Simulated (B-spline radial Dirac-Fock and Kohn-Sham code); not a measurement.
## Diagram lines of Rn⁶⁴⁺

System: Rn⁶⁴⁺ in the configuration [Ar] 3d4.

Input of the calculation (task.json; shells as n, l, electrons):

```json
{"items": [{
  "Z": 86,
  "q": 64,
  "cfg": [[1, 0, 2], [2, 0, 2], [2, 1, 6], [3, 0, 2], [3, 1, 6], [3, 2, 4]],
  "A": 222,
  "rrms": 5.6915,
  "do": ["binding"]
}]}
```

Run with: `python xray_run.py task.json out`

Method: ΔSCF Dirac-Fock with Breit, self-energy and vacuum polarisation, finite nucleus, configuration average. Computed with a radial B-spline solver. A line energy is the difference of two single-hole energies; the list is a selection of electric-dipole transitions between resolved j subshells. Correlation energy is missing from these numbers.

| line | energy (keV) | wavelength (Å) |
| --- | --- | --- |
| Kβ1 (K-M3) | 95.551 | 0.12976 |
| Kβ3 (K-M2) | 94.852 | 0.13071 |
| Kα1 (K-L3) | 83.922 | 0.14774 |
| Kα2 (K-L2) | 81.169 | 0.15275 |
| Lβ3 (L1-M3) | 15.068 | 0.82281 |
| Lβ4 (L1-M2) | 14.370 | 0.86281 |
| Lη (L2-M1) | 13.395 | 0.92560 |
| Lℓ (L3-M1) | 10.641 | 1.1651 |
